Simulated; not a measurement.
Total energies of `CCC(C)(CC(C)(C)C(=O)OC)C(=O)OC` from the program at PBE0-D4/def2-TZVP, gas phase (1 Eh = 27.2114 eV = 2625.5 kJ/mol). The reference geometry is relaxed at PBE-D4/def2-SVP.

```csv
state,geometry,energy (Eh)
charge 0 singlet,reference,-770.87724
charge 1 doublet,reference,-770.53703
charge -1 doublet,reference,-770.82327
charge -1 doublet,relaxed at PBE-D4/def2-SVP,-770.83547
free C atom (triplet),–,-37.80537
free O atom (triplet),–,-75.01860
free H atom (doublet),–,-0.50104
```

Single mean-field runs in def2-TZVP are fitted with def2-universal-jkfit.

(1) Work out the vertical ionisation energy to the doublet.

(2) Work out the vertical electron affinity, to the doublet.

(3) Give the fundamental gap IE − EA, the Mulliken electronegativity (IE + EA)/2 and the hardness (IE − EA)/2.

(4) How much does the charge -1 doublet relax, and what is the adiabatic electron affinity?

(5) What is the binding energy per atom against free atoms?

(1) E(charge 1 doublet) − E(charge 0 singlet) = -770.53703 − (-770.87724) = 0.34021 Eh = 9.26 eV. For comparison, −ε of the highest occupied level is 7.69 eV at this level, 1.57 eV less.

(2) E(charge 0 singlet) − E(charge -1 doublet) = -770.87724 − (-770.82327) = -0.05397 Eh = -1.47 eV; negative, so the extra electron isn't bound. The basis lacks diffuse functions, which makes affinities too small.

(3) From the values in Eh: IE − EA = 0.34021 − (-0.05397) = 0.39418 Eh = 10.73 eV; (IE + EA)/2 = 3.89 eV; (IE − EA)/2 = 5.36 eV. The HOMO–LUMO gap of the same run is 7.77 eV, 2.96 eV smaller than the fundamental gap.

(4) Relaxation: -770.82327 − (-770.83547) = 0.01220 Eh = 0.33 eV. Adiabatic electron affinity: -0.04177 Eh = -1.14 eV, without zero-point energy. 

(5) Atoms: 12 × (-37.80537) + 4 × (-75.01860) + 22 × (-0.50104) = -764.76172 Eh. Binding: -764.76172 − (-770.87724) = 6.11552 Eh = 166.41 eV, or 4.38 eV for each of 38 atoms (no zero-point energy, no counterpoise term).

At PBE0-D4/def2-TZVP the highest occupied level of the charge -1 doublet lies above zero (up to 2.93 eV). By energy differences it is unbound by 1.47 eV (vertical, against the charge 0 singlet, at PBE0-D4/def2-TZVP) and held by the finite basis. At PBE0-D4/def2-TZVP the highest occupied level of the relaxed charge -1 doublet lies above zero (up to 1.85 eV). By energy differences it is unbound by 1.14 eV (each at its own geometry, against the charge 0 singlet, at PBE0-D4/def2-TZVP) and held by the finite basis.

Cost: 4 timed runs behind this (PBE0-D4/def2-TZVP single point; inputs of 38 atoms) needed 4.4 to 7.5 s of wall time each, on one NVIDIA H100 GPU, with 2 threads of AMD EPYC 7R13. Launch command: `dft run in.yaml --threads 2 --pin off --events-out ev --progress --plain --max-ram 22528MiB --backend cuda --devices 0, --max-vram 18GiB`. The hosts and some GPUs were shared, so the times are rough. The program was a development build.
